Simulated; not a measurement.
Pa+, configuration [Rn] 5f2 7s2.

All-electron calculation, non-relativistic Kohn-Sham, PBEsol, spin-polarised, spherical densities, point nucleus; open shells are filled with parallel spins first (spin-orbit coupling, left out, can overturn this in heavy ions); relativity is left out, which matters for an element this heavy. Program: a radial shooting solver on a logarithmic mesh with Libxc functionals.

Energy parts (eV):
| part | energy |
|---|---|
| total | -680441.80 |
| kinetic | 680290.52 |
| electron-nucleus | -1613668.56 |
| Hartree | 264419.91 |
| exchange-correlation | -11483.68 |

Orbitals (lengths in bohr, moments of r in powers of bohr; <r^-3> diverges for s and p1/2):
orbital  occ.  eigenvalue (eV)       <r^4>      <r>      <r^2>  <r^-3>
1s down     1        -98174.45   3.428e-07  0.01662  0.0003691       -
1s up       1        -98174.45   3.428e-07  0.01662  0.0003691       -
2s up       1        -16988.40  0.00005376  0.06960   0.005673       -
2s down     1        -16988.39  0.00005376  0.06960   0.005673       -
2p up       3        -16430.34  0.00003334  0.05869   0.004166   27180
2p down     3        -16430.33  0.00003334  0.05869   0.004166   27180
3s up       1        -4266.482    0.001737   0.1735    0.03426       -
3s down     1        -4266.245    0.001737   0.1735    0.03426       -
3p up       3        -3994.080    0.001509   0.1645    0.03127    6133
3p down     3        -3993.862    0.001509   0.1645    0.03127    6134
3d up       5        -3484.780   0.0009661   0.1426    0.02369    1114
3d down     5        -3484.621   0.0009661   0.1426    0.02368    1114
4s up       1        -1071.574     0.03405   0.3712     0.1549       -
4s down     1        -1071.471     0.03404   0.3712     0.1549       -
4p up       3        -946.5468     0.03515   0.3709     0.1557    1570
4p down     3        -946.4377     0.03514   0.3709     0.1557    1570
4d up       5        -713.5740     0.03693   0.3677     0.1553   261.1
4d down     5        -713.4454     0.03691   0.3677     0.1552   261.1
4f up       7        -391.4870     0.03900   0.3561     0.1482   66.39
4f down     7        -391.2909     0.03895   0.3561     0.1482   66.39
5s up       1        -238.6538      0.6172   0.7714     0.6640       -
5s down     1        -237.7370      0.6144   0.7705     0.6626       -
5p up       3        -190.8893      0.7559   0.8060     0.7281   366.8
5p down     3        -189.9024      0.7522   0.8050     0.7263   368.2
5d up       5        -107.8900       1.282   0.9022     0.9230   50.11
5d down     5        -106.7580       1.277   0.9009     0.9206   50.37
6s up       1         -43.0282       15.01    1.706      3.244       -
6s down     1         -42.0912       15.41    1.716      3.283       -
6p up       3         -29.5499       24.52    1.908      4.082   61.36
6p down     3         -28.7887       25.43    1.924      4.151   59.69
5f up       2         -16.7787       9.558    1.348      2.189   6.070
5f down     0         -15.6121       10.35    1.363      2.250   6.010
7s up       1          -8.7917       526.8    4.160      19.23       -
7s down     1          -8.6847       545.0    4.197      19.57       -

The highest occupied level is 7s down at -8.685 eV. The configuration is held as typed, so some empty levels lie below it. The spin density at the nucleus is 0.177 e/bohr^3 (1s 0.002, 2s -0.087, 3s -0.230, 4s 0.075, 5s -1.411, 6s 1.550, 7s 0.278). Summed over all electrons, <r^2> = 94.72 bohr^2, which gives a Langevin (diamagnetic) susceptibility term of -75 x 10^-6 cm^3/mol. The electron density at the nucleus is 5.434e+05 e/bohr^3. For comparison, the ionisation energy in NIST's Atomic Spectra Database is 11.9 eV (semi-empirical). In exact Kohn-Sham theory the highest level is minus the ionisation energy, but local and semilocal functionals leave it too shallow, through self-interaction and a potential that decays too fast; potentials with the right tail come closer. The density falls to 0.001 e/bohr^3 at r = 5.31 bohr. Spin moment in Bohr magnetons: 2.

Time and hardware: the calculation behind this took 0.36 s of wall time on one thread (processor not recorded).
